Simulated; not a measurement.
# Energy profile

The step: AlClF₂ ([F][Al]([F])[Cl]) + CH₄ → CH₃AlF₂ ([CH3][Al]([F])[F]) + HCl (still joined by a long Al–Cl bond); bonds formed: Al1–C6, Cl2–H5; bonds broken: H5–C6; bonds weakened to dative contacts: Al1–Cl2 (atoms numbered as in the saddle structure below).

```xyz
9
angstrom
Al -0.8919 -0.2263 -0.5296
Cl 0.1420 -2.2624 0.1184
F -0.8762 -0.1876 -2.1737
F -2.3365 -0.1399 0.2504
H 0.6597 -0.9573 0.3895
C 0.6252 0.7283 0.3735
H 0.1636 1.2793 1.1975
H 1.5684 0.3365 0.7793
H 0.9455 1.4295 -0.4052
```

Electronic energies by CCSD(T) at an estimated basis limit (MP2 extrapolated from triple and quadruple zeta, plus CCSD(T) − MP2 in triple zeta), on PBE0-D4/def2-TZVP structures; CH4AlClF2, singlet; no counterpoise correction. Basis: def2-TZVPP and def2-QZVPP; cores frozen in the correlated methods. Extrapolation: Hartree–Fock as exp(−7.88 √X), correlation as X^−2.97.

Task: Give the profile in eV, counted from the separated reactants. (To be estimated.)

Result: Computed:
| point | eV |
| --- | --- |
| separated: AlClF2 (linked as [F][Al]([F])[Cl]; Al1, Cl2, F3, F4; singlet) + CH4 (H5, C6, H7, H8, H9; singlet) | 0.000 |
| start structure | -0.214 |
| saddle | 1.739 |
| end structure | 1.176 |
| separated: CH3AlF2 (linked as [CH3][Al]([F])[F]; Al1, F3, F4, C6, H7, H8, H9; singlet) + HCl (Cl2, H5; singlet) | 1.539 |

The T1 diagnostic stays at or below 0.013.

For scale, one of the runs: CCSD(T)/def2-TZVPP, 233 basis functions, launched by `dft run in.yaml --threads 4 --pin off --events-out ev --progress --plain --max-ram 9574MiB`. The run took 98 s on 4 CPU threads of an Arm Neoverse V2 (shared host), with 4.1 GiB of host memory at its peak.
